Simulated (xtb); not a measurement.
Fe, septet (GFN-xTB shapes and energies of metal compounds can be far from the true ones) (an excited spin state of the free atom, set on purpose; its ground state is a quintet).

The xtb input:
```
$ xtb mol.xyz --gfn 1 --chrg 0 --uhf 6 --json

# file mol.xyz
1

Fe     0.00000000     0.00000000     0.00000000
```

Question: What does this run give for the total energy?

Answer: 
| Item | Value |
|---|---|
| total energy | -2.546208 Ha |
